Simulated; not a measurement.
Values are calculated unless marked as measured or tabulated.
Bk3.75+, configuration [Xe] 4f14 5d10 5f(up 4.5, down 4.5) 6p6 6s(up 0.25, down 0) (fractional occupations, a model configuration). Code: a radial shooting solver on a logarithmic mesh with Libxc functionals. Model: scalar-relativistic Kohn-Sham, PBEsol, spin-polarised, spherical densities, point nucleus.

Unscreened Slater integrals over Kohn-Sham orbitals (eV). They are taken over the spin-up orbitals.

integral,value
"F0(5f,5f)",21.664
"F2(5f,5f)",10.797
"F4(5f,5f)",7.0511
"F6(5f,5f)",5.1760
"F0(5f,6p)",17.302
"F2(5f,6p)",7.7192
"G2(5f,6p)",5.0262
"G4(5f,6p)",3.7390
"F0(5f,6s)",19.806
"G3(5f,6s)",6.2527
"F0(5f,5d)",25.154
"F2(5f,5d)",12.018
"F4(5f,5d)",7.7683
"G1(5f,5d)",14.353
"G3(5f,5d)",8.8775
"G5(5f,5d)",6.3395
"F0(6p,6p)",15.354
"F2(6p,6p)",8.4532
"F0(6p,6s)",16.717
"G1(6p,6s)",10.376
"F0(6p,5d)",18.677
"F2(6p,5d)",6.2471
"G1(6p,5d)",1.8014
"G3(6p,5d)",1.7336
"F0(6s,6s)",18.744
"F0(6s,5d)",22.028
"G2(6s,5d)",3.8208
"F0(5d,5d)",30.998
"F2(5d,5d)",16.400
"F4(5d,5d)",11.187

Derived for the open shells (J is the average intra-shell exchange parameter used in DFT+U). 5f: F4/F2 = 0.653, F6/F2 = 0.479, J = (286 F2 + 195 F4 + 250 F6)/6435 = 0.8946 eV.

Time and hardware: the calculation behind this took 0.87 s (wall time) on one thread (processor not recorded).
